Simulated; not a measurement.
Question: The mean radii <r> (bohr) of the occupied orbitals of an atom or ion are listed with their occupations. Calculated with a radial shooting solver on a logarithmic mesh with Libxc functionals: scalar-relativistic Kohn-Sham, BLYP, spin-polarised, spherical densities, finite nucleus; Fermi nuclear charge, rms radius of each element as measured or else 0.836 A^(1/3) + 0.57 fm.

orbital  occ.      <r>
1s down     1  0.01366
1s up       1  0.01366
2s up       1  0.05733
2s down     1  0.05733
2p up       3  0.05340
2p down     3  0.05340
3s up       1   0.1479
3s down     1   0.1479
3p up       3   0.1521
3p down     3   0.1521
3d up       5   0.1383
3d down     5   0.1383
4s up       1   0.3203
4s down     1   0.3203
4p up       3   0.3449
4p down     3   0.3450
4d up       5   0.3580
4d down     5   0.3580
4f up       7   0.3546
4f down     7   0.3545
5s up       1   0.6671
5s down     1   0.6665
5p up       3   0.7507
5p down     3   0.7498
5d up       5   0.8805
5d down     5   0.8793
6s up       1    1.442
6s down     1    1.447
6p up       3    1.733
6p down     3    1.743
5f up       2    1.331
6f up       1    4.557

Name the element and its charge. Open shells, if any, are filled with parallel spins first.

Answer: Z = 92, uranium, charge +3: U3+ in [Rn] 5f2 6f1. The 1s radius gives Z: for a bare nucleus <r> = (2 gamma + 1)/(2Z) with gamma = sqrt(1 - (Z/c)^2), 0.01349 bohr for Z = 92, and screening makes it slightly larger (0.01366 here). The occupations add up to 89, and the charge is Z minus that.

Time and hardware: the calculation behind this needed 0.46 s of wall time on one thread (processor not recorded).
